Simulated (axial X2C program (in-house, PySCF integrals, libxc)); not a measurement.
**Worked dissociation energy of LvH: PBE0, scalar-relativistic**

All values were computed with an axial X2C code built on PySCF integrals. Spin-free means the one-electron spin-free X2C Hamiltonian. Basis: Lv dyall-v2z [12s14p10d6f], H dyall-v2z [5s1p] (cores contracted in-house); Gaussian nuclei, density fitting, unrestricted open shells. Masses: Lv 293 u (mass number), H 1.008 u.

Molecular state: M_S = 1/2, Λ = 1 (beyond evenly filled blocks: π+α, π+β, π-α).

```
E(Lv) (2M_S = 2, M_L = 1) : -51797.244261 hartree
E(H) (2M_S = 1, M_L = 0)  : -0.501235 hartree
E(LvH) at Re              : -51797.835710 hartree
ωe                        : 1880.8 cm⁻¹
ωexe                      : 25.6 cm⁻¹
```

Task: Work out De and D0.

Result: De = -51797.244261 + (-0.501235) − (-51797.835710) = 0.09021 hartree = 2.455 eV. The zero-point energy is ωe/2 − ωexe/4 = 934 cm⁻¹ = 0.116 eV, so D0 = 2.339 eV.

Occupations by symmetry block were frozen at the best pattern of an incomplete PBE0 search. De is counted from the lowest determinant-based energies of the atoms at the same level, without counterpoise correction. The functionals have no current-density term, which raises determinants with orbital currents, atoms included. Spin–orbit coupling changes these values markedly for this molecule (Re by over 0.02 Å or De by over 0.25 eV), so the spin-free numbers are a model. Spin-free De lacks the spin–orbit lowering of the heavy p-block atom, a tenth of an eV or more for 4p and 5p, up to an eV for 6p and one to two eV for 7p atoms, less what an open-shell molecule gains itself.

Each atomic determinant is the lowest at this level and need not be a pure term. Totals compare only within one Hamiltonian and basis.

A run of the calculation behind this (2 atoms in its input) needed 4.9 s of wall time on one thread of Intel Xeon at 2.3 GHz. The host was shared with other jobs, which can slow a run.
